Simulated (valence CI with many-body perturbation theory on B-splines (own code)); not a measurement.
E1 transitions of Lr XCI

Computed by configuration interaction combined with many-body perturbation theory (CI+MBPT): three valence electrons over a frozen Dirac-Fock core [Ne], a basis of 11 s, 11 p, 9 d, 7 f, 5 g, 2 h, 1 i functions for each j, with the one-electron correlation potential Σ1, the two-electron term Σ2, the three-electron term Σ3, Breit, model QED; selected CI, second order for the rest (own B-spline code, finite nucleus).

The last digits are not significant, and no measured levels were compared; by estimate large intervals hold to a few tenths of a per cent, small ones and those within an open d or f shell to about a per cent.

Lines 201 to 250 of 277 in falling wavelength, among levels below 5319.5 eV, chosen from the strongest by gf and those to the six lowest levels. Wavelengths and rates use the calculated energies. Electric multipoles are in the length gauge, E1 and E2 with the static RPA response of the core. Weak lines are less certain than strong ones. Lines between different terms over intervals too small for the method are left out, as are lines whose strength nearly cancels. The highest levels of a list are the least certain.

Levels are named by their leading jj configuration (3d3/2^4 stands for four electrons in 3d with j = 3/2), which in mixed levels can hold well under half, so a name can repeat and another be missing. Letters in brackets count levels of one name in rising energy.

| λ vac (nm) | Upper | Lower | A (s⁻¹) | S (a.u.) |
| --- | --- | --- | --- | --- |
| 0.5460 | (3s 3d3/2 3d5/2) J=1/2 | (3s 3p1/2 3d5/2) J=3/2 | 8.94e+13 | 1.44e-02 |
| 0.5460 | (3s 3p3/2 3d3/2) J=5/2 [b] | (3s 3p1/2 3p3/2) J=3/2 [a] | 9.47e+12 | 4.56e-03 |
| 0.5460 | (3s 3d3/2^2) J=1/2 | (3s 3p1/2 3d3/2) J=1/2 | 6.64e+13 | 1.07e-02 |
| 0.5444 | (3s 3p3/2 3d3/2) J=5/2 [c] | (3s 3p1/2 3p3/2) J=3/2 [b] | 9.28e+12 | 4.43e-03 |
| 0.5431 | (3s 3p3/2 3d3/2) J=3/2 [b] | (3s 3p1/2 3p3/2) J=5/2 | 5.14e+09 | 1.63e-06 |
| 0.5422 | (3s 3d3/2^2) J=5/2 | (3p1/2^2 3p3/2) J=3/2 | 3.42e+12 | 1.62e-03 |
| 0.5416 | (3s 3d3/2^2) J=5/2 | (3s 3p1/2 3d3/2) J=5/2 | 3.68e+13 | 1.73e-02 |
| 0.5415 | (3s 3d3/2 3d5/2) J=5/2 [b] | (3s 3p1/2 3d5/2) J=5/2 [a] | 7.51e+12 | 3.53e-03 |
| 0.5410 | (3s 3p3/2 3d3/2) J=1/2 [b] | (3s 3p1/2 3p3/2) J=3/2 [b] | 4.72e+11 | 7.38e-05 |
| 0.5393 | (3s 3p3/2 3d3/2) J=5/2 [c] | (3s 3p1/2 3p3/2) J=5/2 | 1.71e+13 | 7.94e-03 |
| 0.5391 | (3p1/2 3p3/2 3d3/2) J=3/2 [b] | (3s 3p1/2 3d3/2) J=3/2 [a] | 9.22e+12 | 2.85e-03 |
| 0.5363 | (3s 3p3/2 3d3/2) J=3/2 [b] | (3s 3p1/2 3p3/2) J=3/2 [a] | 2.73e+12 | 8.31e-04 |
| 0.5342 | (3s 3d3/2^2) J=5/2 | (3s 3p1/2 3d3/2) J=3/2 [a] | 1.98e+12 | 8.92e-04 |
| 0.5325 | (3s 3p3/2 3d3/2) J=5/2 [c] | (3s 3p1/2 3p3/2) J=3/2 [a] | 9.42e+11 | 4.21e-04 |
| 0.5293 | (3s 3p3/2 3d3/2) J=1/2 [b] | (3s 3p1/2 3p3/2) J=3/2 [a] | 5.95e+10 | 8.71e-06 |
| 0.4813 | (3s 3p3/2 3d5/2) J=5/2 [a] | (3s 3p1/2 3p3/2) J=3/2 [b] | 1.98e+11 | 6.55e-05 |
| 0.4777 | (3s 3p3/2 3d5/2) J=3/2 [a] | (3s 3p1/2 3p3/2) J=3/2 [b] | 4.04e+11 | 8.69e-05 |
| 0.4773 | (3s 3p3/2 3d5/2) J=5/2 [a] | (3s 3p1/2 3p3/2) J=5/2 | 5.49e+11 | 1.77e-04 |
| 0.4753 | (3s 3p3/2 3d5/2) J=7/2 [a] | (3s 3p1/2 3p3/2) J=5/2 | 3.30e+11 | 1.40e-04 |
| 0.4737 | (3s 3p3/2 3d5/2) J=3/2 [a] | (3s 3p1/2 3p3/2) J=5/2 | 6.26e+09 | 1.31e-06 |
| 0.4736 | (3s 3p1/2 3d5/2) J=3/2 | (3s 3p1/2^2) J=1/2 | 1.40e+12 | 2.94e-04 |
| 0.4720 | (3s 3p3/2 3d5/2) J=5/2 [a] | (3s 3p1/2 3p3/2) J=3/2 [a] | 4.66e+09 | 1.45e-06 |
| 0.4714 | (3s 3p3/2 3d5/2) J=1/2 | (3s 3p1/2 3p3/2) J=3/2 [b] | 3.44e+11 | 3.56e-05 |
| 0.4694 | (3s 3p3/2 3d5/2) J=7/2 [b] | (3s 3p1/2 3p3/2) J=5/2 | 4.00e+11 | 1.63e-04 |
| 0.4685 | (3s 3p3/2 3d5/2) J=3/2 [a] | (3s 3p1/2 3p3/2) J=3/2 [a] | 2.05e+11 | 4.16e-05 |
| 0.4682 | (3s 3p3/2 3d5/2) J=3/2 [b] | (3s 3p1/2 3p3/2) J=3/2 [b] | 2.23e+08 | 4.52e-08 |
| 0.4678 | (3s 3p3/2 3d5/2) J=5/2 [b] | (3s 3p1/2 3p3/2) J=3/2 [b] | 3.04e+11 | 9.22e-05 |
| 0.4644 | (3s 3p3/2 3d5/2) J=3/2 [b] | (3s 3p1/2 3p3/2) J=5/2 | 2.84e+11 | 5.61e-05 |
| 0.4640 | (3s 3p3/2 3d5/2) J=5/2 [b] | (3s 3p1/2 3p3/2) J=5/2 | 1.08e+11 | 3.18e-05 |
| 0.4625 | (3s 3p3/2 3d5/2) J=1/2 | (3s 3p1/2 3p3/2) J=3/2 [a] | 4.20e+08 | 4.10e-08 |
| 0.4594 | (3s 3p3/2 3d5/2) J=3/2 [b] | (3s 3p1/2 3p3/2) J=3/2 [a] | 7.15e+09 | 1.37e-06 |
| 0.4590 | (3s 3p3/2 3d5/2) J=5/2 [b] | (3s 3p1/2 3p3/2) J=3/2 [a] | 7.20e+10 | 2.06e-05 |
| 0.4477 | (3p1/2 3p3/2 3d3/2) J=5/2 [a] | (3s^2 3p3/2) J=3/2 | 8.75e+09 | 2.32e-06 |
| 0.4453 | (3p1/2 3p3/2 3d3/2) J=3/2 [a] | (3s^2 3p3/2) J=3/2 | 3.00e+08 | 5.24e-08 |
| 0.4432 | (3p1/2 3d3/2^2) J=5/2 | (3s 3p1/2 3p3/2) J=3/2 [b] | 3.18e+10 | 8.19e-06 |
| 0.4402 | (3p1/2^2 3d3/2) J=3/2 | (3s^2 3p1/2) J=1/2 | 1.39e+10 | 2.35e-06 |
| 0.4398 | (3p1/2 3d3/2^2) J=5/2 | (3s 3p1/2 3p3/2) J=5/2 | 7.26e+09 | 1.83e-06 |
| 0.4390 | (3s 3d3/2^2) J=3/2 | (3s^2 3p3/2) J=3/2 | 2.10e+09 | 3.51e-07 |
| 0.4381 | (3p1/2 3p3/2 3d3/2) J=5/2 [b] | (3s^2 3p3/2) J=3/2 | 3.49e+10 | 8.69e-06 |
| 0.4371 | (3p1/2 3p3/2 3d3/2) J=1/2 [b] | (3s^2 3p3/2) J=3/2 | 5.16e+09 | 4.25e-07 |
| 0.4353 | (3p1/2 3d3/2^2) J=5/2 | (3s 3p1/2 3p3/2) J=3/2 [a] | 4.39e+09 | 1.07e-06 |
| 0.4333 | (3p1/2 3p3/2 3d3/2) J=3/2 [b] | (3s^2 3p3/2) J=3/2 | 7.05e+09 | 1.13e-06 |
| 0.4322 | (3p1/2 3d3/2^2) J=1/2 | (3s 3p1/2 3p3/2) J=3/2 [b] | 3.07e+09 | 2.45e-07 |
| 0.4319 | (3p1/2 3d3/2^2) J=3/2 | (3s 3p1/2 3p3/2) J=3/2 [b] | 1.93e+10 | 3.08e-06 |
| 0.4301 | (3s 3d3/2^2) J=5/2 | (3s^2 3p3/2) J=3/2 | 1.66e+10 | 3.91e-06 |
| 0.4287 | (3p1/2 3d3/2^2) J=3/2 | (3s 3p1/2 3p3/2) J=5/2 | 6.52e+08 | 1.01e-07 |
| 0.4245 | (3p1/2 3d3/2^2) J=3/2 | (3s 3p1/2 3p3/2) J=3/2 [a] | 1.40e+09 | 2.12e-07 |
| 0.3898 | (3p1/2 3p3/2 3d5/2) J=5/2 [a] | (3s^2 3p3/2) J=3/2 | 4.66e+08 | 8.18e-08 |
| 0.3871 | (3p1/2 3p3/2 3d5/2) J=5/2 [b] | (3s^2 3p3/2) J=3/2 | 9.89e+07 | 1.70e-08 |
| 0.3857 | (3s 3d3/2 3d5/2) J=5/2 [a] | (3s^2 3p3/2) J=3/2 | 9.14e+08 | 1.55e-07 |

Time and hardware: the run behind this took 1.7 min (wall time) on one thread of Arm Neoverse V1. The host was shared with other jobs.
